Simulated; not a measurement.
Species: Db IV. Configuration: [Rn] 5f14 6d1 7p1 (not the ground configuration).

Calculated with a radial shooting solver on a logarithmic mesh with Libxc functionals: Dirac Kohn-Sham, PBE, spin-unpolarised, spherical densities, finite nucleus; open shells are shared between the two j in proportion to 2j + 1; Fermi nuclear charge, rms radius 5.96 fm (estimated from 0.836 A^(1/3) + 0.57 fm).

Energy parts (eV):
total: -1080757.98
kinetic: 1445471.81
electron-nucleus: -2900230.21
Hartree: 390768.98
exchange-correlation: -16768.56

Orbitals (lengths in bohr, moments of r in powers of bohr; <r^-3> diverges for s and p1/2):
1s1/2: occ. 2; eigenvalue (eV) -161106.1; <r> 0.01106; small-component weight 1.75e-01
2s1/2: occ. 2; eigenvalue (eV) -31766.61; <r> 0.04547; small-component weight 4.24e-02
2p1/2: occ. 2; eigenvalue (eV) -30846.12; <r> 0.03592; small-component weight 4.28e-02
2p3/2: occ. 4; eigenvalue (eV) -23274.64; <r> 0.04810; <r^-3> 57770; small-component weight 3.38e-02
3s1/2: occ. 2; eigenvalue (eV) -8368.279; <r> 0.1195; small-component weight 1.48e-02
3p1/2: occ. 2; eigenvalue (eV) -7929.730; <r> 0.1111; small-component weight 1.49e-02
3p3/2: occ. 4; eigenvalue (eV) -6126.360; <r> 0.1328; <r^-3> 15220; small-component weight 1.22e-02
3d3/2: occ. 4; eigenvalue (eV) -5438.794; <r> 0.1136; <r^-3> 2743; small-component weight 1.21e-02
3d5/2: occ. 6; eigenvalue (eV) -5106.874; <r> 0.1197; <r^-3> 1929; small-component weight 1.15e-02
4s1/2: occ. 2; eigenvalue (eV) -2316.120; <r> 0.2570; small-component weight 5.65e-03
4p1/2: occ. 2; eigenvalue (eV) -2107.119; <r> 0.2531; small-component weight 5.57e-03
4p3/2: occ. 4; eigenvalue (eV) -1607.004; <r> 0.2937; <r^-3> 4316; small-component weight 4.54e-03
4d3/2: occ. 4; eigenvalue (eV) -1279.374; <r> 0.2861; <r^-3> 751.3; small-component weight 4.32e-03
4d5/2: occ. 6; eigenvalue (eV) -1193.467; <r> 0.2974; <r^-3> 511.0; small-component weight 4.09e-03
4f5/2: occ. 6; eigenvalue (eV) -761.9891; <r> 0.2781; <r^-3> 135.6; small-component weight 3.74e-03
4f7/2: occ. 8; eigenvalue (eV) -737.4569; <r> 0.2834; <r^-3> 124.3; small-component weight 3.65e-03
5s1/2: occ. 2; eigenvalue (eV) -577.9617; <r> 0.5163; small-component weight 2.04e-03
5p1/2: occ. 2; eigenvalue (eV) -488.5225; <r> 0.5285; small-component weight 1.93e-03
5p3/2: occ. 4; eigenvalue (eV) -353.4116; <r> 0.6119; <r^-3> 1157; small-component weight 1.53e-03
5d3/2: occ. 4; eigenvalue (eV) -222.8552; <r> 0.6599; <r^-3> 176.3; small-component weight 1.29e-03
5d5/2: occ. 6; eigenvalue (eV) -203.1706; <r> 0.6872; <r^-3> 117.2; small-component weight 1.21e-03
5f5/2: occ. 6; eigenvalue (eV) -55.7850; <r> 0.8828; <r^-3> 19.40; small-component weight 7.50e-04
5f7/2: occ. 8; eigenvalue (eV) -52.4322; <r> 0.9077; <r^-3> 17.29; small-component weight 7.15e-04
6s1/2: occ. 2; eigenvalue (eV) -113.9647; <r> 1.110; small-component weight 5.25e-04
6p1/2: occ. 2; eigenvalue (eV) -85.3824; <r> 1.211; small-component weight 4.38e-04
6p3/2: occ. 4; eigenvalue (eV) -62.1244; <r> 1.455; <r^-3> 186.0; small-component weight 3.02e-04
6d3/2: occ. 0.4; eigenvalue (eV) -31.0047; <r> 1.957; <r^-3> 16.38; small-component weight 1.60e-04
6d5/2: occ. 0.6; eigenvalue (eV) -29.2252; <r> 2.057; <r^-3> 10.49; small-component weight 1.44e-04
7p1/2: occ. 0.333333; eigenvalue (eV) -23.7403; <r> 2.989; small-component weight 7.66e-05
7p3/2: occ. 0.666667; eigenvalue (eV) -20.1283; <r> 3.457; <r^-3> 31.29; small-component weight 6.02e-05

The highest occupied level is 7p3/2 at -20.128 eV. The electron density at the nucleus is 1.878e+07 e/bohr^3.

Time and hardware: the run behind this needed 0.24 s on one thread (processor not recorded).
